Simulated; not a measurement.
Results at the PBE0-D4/def2-TZVP geometry: HOMO–LUMO gap (PBE/def2-TZVPP) 5.36 eV; HOMO energy (ωB97M-V/def2-TZVPP) -9.00 eV; HOMO–LUMO gap (PBE0/def2-TZVPP) 7.55 eV.

Each molecule was computed in one conformer, which needn't be the lowest.

Task: Which molecule gave them?
A. `CSC(C)F`
B. `C=[C]1[Te][Al]1[F]`
C. `[O]1[SiH2][GeH2]1`
D. `CC(C)(F)S`

Result: A. The others give `CC(C)(F)S`: 4.92, -9.31, 7.17; `[O]1[SiH2][GeH2]1`: 4.05, -9.06, 5.93; `C=[C]1[Te][Al]1[F]`: 2.67, -8.32, 4.36.

Wall-clock times of runs on species here: PBE0-D4/def2-TZVP vibrational analysis (2 runs), 70 s to 1.7 min each. They ran on 2 to 4 threads of Arm Neoverse V2. Shared hosts; development build.
